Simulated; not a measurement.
Input:

```yaml
crystal:
  periodic: [false, false, false]
  atoms:
    - { symbol: Al, position_ang: [-1.071262, 1.604412, -0.043098] }
    - { symbol: "N", position_ang: [0.118538, 0.259508, 0.218648] }
    - { symbol: Si, position_ang: [0.04279, -1.68239, 0.753335] }
    - { symbol: O, position_ang: [1.635178, -1.648846, 0.103514] }
    - { symbol: P, position_ang: [1.799083, -0.034999, -0.319561] }
    - { symbol: H, position_ang: [-2.459534, 1.456116, 0.695533] }
    - { symbol: H, position_ang: [-0.658929, 2.829805, -0.952208] }
    - { symbol: H, position_ang: [-0.012332, -0.284233, 1.525358] }
    - { symbol: H, position_ang: [-0.824969, -2.429167, -0.234644] }
    - { symbol: H, position_ang: [1.514737, -0.121505, -1.743979] }
basis:
  gaussian: { orbitals: def2-SVP }
hamiltonian:
  xc: b3lyp
phonons: {}
```

Launched with:

```bash
$ dft run input.yaml --threads 2 --pin off --max-ram 3072MiB --backend cpu --events-out ev --progress --plain --runs-dir out
```

Hardware: 2 threads of Arm Neoverse V2 (shared host).

Q: Roughly how long does this run take, and how much memory?

A: 100 s, with a peak of 0.24 GiB, for 0 ionic steps.
